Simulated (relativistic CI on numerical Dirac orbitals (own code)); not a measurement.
Cm VI: sensitivity of the levels to the model

Base calculation: Dirac-Coulomb-Breit CI, orbitals from a KLI potential per configuration, model QED (radiative potential, 1s self-energy scaled to tabulated hydrogen-like ionisation energies), valence Slater integrals scaled by 0.85, P86 correlation energy added to each configuration.

Configurations in the expansion (outside the closed core [Rn]): 5f5, 5f4 6d, 5f4 7s, 5f4 7p, 5f4 8s, 5f4 8p, 5f3 7s2. Levels of other configurations are missing.

Variants: (1) self-excluded LDA correlation estimate; (2) valence Slater integrals scaled by 0.75; (3) only the first configuration; (4) non-relativistic limit. Shifts of the energy above 5f5 6H°_5/2, in cm⁻¹, for the lowest level and the first level of each name with at least 55 % of one term (blank where a level changes its place among those of its configuration and J or its character, or is not in the variant):

| Level | Base | Δ(1) | Δ(2) | Δ(3) | Δ(4) |
| --- | --- | --- | --- | --- | --- |
| 5f5 6H°_5/2 | 0.0 | 0.0 | 0.0 | 0.0 | 0.0 |
| 5f5 6H°_7/2 | 5008.6 | -0.1 | +416.2 | -17.1 | -5008.6 |
| 5f5 6H°_9/2 | 9332.7 | -0.1 | +494.3 | -25.1 | -9332.7 |
| 5f5 6F°_3/2 | 10030.3 | 0.0 | -268.7 | +13.5 | -5124.8 |
| 5f5 6F°_1/2 | 10696.5 | 0.0 | -92.8 | -4.7 | -5791.0 |
| 5f5 6H°_11/2 | 12839.1 | -0.1 | +307.5 | -24.7 | -12839.1 |
| 5f5 6F°_7/2 | 14156.9 | 0.0 | -190.5 | +11.3 | -9251.3 |
| 5f5 6H°_13/2 | 15608.5 | -0.1 | -53.1 | -20.3 | -15608.5 |
| 5f5 6F°_9/2 | 18231.4 | 0.0 | -304.6 | +13.0 | -13325.8 |
| 5f5 6F°_11/2 | 21866.2 | 0.0 | -592.1 | +12.7 | -16960.6 |
| 5f5 4F°_3/2 | 22182.5 | +0.2 | -778.8 | +69.0 | -4382.0 |
| 5f5 4I°_9/2 | 23515.7 | +0.1 | -1316.4 | +37.6 | -5901.0 |
| 5f5 4M°_17/2 | 26609.1 | 0.0 | -1245.3 | -16.1 | -8847.6 |
| 5f5 2P°_1/2 | 27585.0 | +0.3 | -1823.9 | +86.8 |  |
| 5f5 4M°_19/2 | 30693.4 | -0.1 | -1440.5 | -18.0 | -12931.9 |
| 5f5 4F°_5/2 | 31199.5 | +0.2 | -1190.2 | +75.5 |  |
| 5f5 4G°_5/2 | 37835.3 | +0.3 | -2246.2 | +105.1 |  |
| 5f5 4K°_17/2 | 38035.9 | 0.0 | -1440.9 | -4.7 |  |
| 5f5 4K°_15/2 | 40207.2 | 0.0 |  | +2.8 |  |
| 5f5 4P°_1/2 | 40748.7 | +0.2 | -1801.0 | +61.0 | -14801.9 |
| 5f5 2N°_19/2 | 42958.2 | 0.0 | -1967.9 | -10.3 | -13176.6 |

At this charge configurations can still be misplaced by up to about 7 % of their energy. Levels and lines within the n = 5 or 6 shells can be off by up to 10 % or somewhat more, and those that change n by about 2 %, since core polarisation is missing.

Ionisation energy from the two ground configurations alone: base 71.05 eV; self-excluded LDA correlation estimate 71.32 eV; valence Slater integrals scaled by 0.75 71 eV. The NIST ASD value (theoretical) is 69.1 eV. The gap of more than 2 % comes from missing correlation, or from a tabulated value that is itself an estimate.

LS names give the leading component of a level, which can be under half, so a name can repeat, a term be missing and a line seem to break the LS rules.

Cost: 5 timed runs behind this took 0.37 to 3.3 s of wall time each (median 3.3 s), on one thread (processor not recorded).
